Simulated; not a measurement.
1,3-dioxetane-2-carbaldehyde (C₃H₄O₃), SMILES O=CC1OCO1.

Coordinates come from a r2SCAN-D4/def2-SVP optimisation. Other conformers were not sampled.

Two levels are set side by side: PBE/def2-SVPD and PBE0/def2-SVPD. Energy differences of separate SCF runs at the same geometry; the states with an electron removed or added have multiplicity 2 and 2. Differences are taken from unrounded values.

```
quantity                            PBE
---------------------------------  ----
vertical ionisation energy (eV)    9.17
vertical singlet–triplet gap (eV)  2.80
```

Task: These are the PBE values. What does PBE0 give? (An estimate is asked for; the answer gives what the named calculation found.)

Result: 
```json
[
 {"quantity": "vertical ionisation energy (eV)", "PBE0": "9.76", "PBE minus PBE0": "-0.59"},
 {"quantity": "vertical singlet–triplet gap (eV)", "PBE0": "3.10", "PBE minus PBE0": "-0.30"}
]
```
